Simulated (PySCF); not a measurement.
Br2Hg (SMILES [Br][Hg][Br]), singlet, at a GFN2-xTB geometry (such geometries of metal compounds can be far from the true shape) (core potentials on Hg); TPSS/def2-SV(P) run with PySCF.

Starting point, a job that works:

The PySCF input:
```python
from pyscf import gto, scf, dft

mol = gto.Mole()
mol.atom = '''
    Hg    0.00000000    0.00000000    0.00000000
    Br    0.00000000    0.00000000    2.42322459
    Br   -0.00000000   -0.00000000   -2.42322459
'''
mol.basis = 'def2-sv(p)'
mol.ecp = {'Hg': 'def2-sv(p)'}
mol.verbose = 4
mol.build()

mf = dft.RKS(mol)
mf.xc = 'tpss'
mf.kernel()
mf.analyze()
```

It converges to -5301.02822 Eh.

Edit:
```diff
 mol.basis = 'def2-sv(p)'
-mol.ecp = {'Hg': 'def2-sv(p)'}
 mol.build()
```

Q: Predict the outcome of the edited job.

A: The core potential that belongs to the basis was left out. The run ends without an error, but with the wrong result: -8143.45815 Eh against -5301.02822 Eh for the correct input (-2842.43 Eh). Signs: nuclear repulsion 1356.67 Eh in place of 439.48 Eh; electrons (alpha, beta) 75, 75 in place of 45, 45; electrons on the grid 150.000 in place of 90.000.

Edit:
```diff
 mf.xc = 'tpss'
-mf.kernel()
-mf.analyze()
+mf.kernel
+print('E =', mf.e_tot)
```

Q: What happens when this is run?

A: mf.kernel was named but not called. No SCF is run; the script ends without an error and prints an energy of 0.

Edit:
```diff
 '''
-mol.basis = 'def2-sv(p)'
-mol.ecp = {'Hg': 'def2-sv(p)'}
+mol.basis = '6-311g**'
 mol.build()
```

Q: What does the program do after this edit?

A: 6-311G** has no functions for one of the elements. The program stops before any SCF cycle: `pyscf.lib.exceptions.BasisNotFoundError: Basis set not found for Hg in 6-311g**`.

Edit:
```diff
-    Br    0.00000000    0.00000000    2.42322459
+Br    0.00000000    0.00000000
```

Q: What does the program do after this edit?

A: The z coordinate of atom 2 was lost. The program stops before any SCF cycle: `ValueError: Coordinates error in Br    0.00000000    0.00000000`.
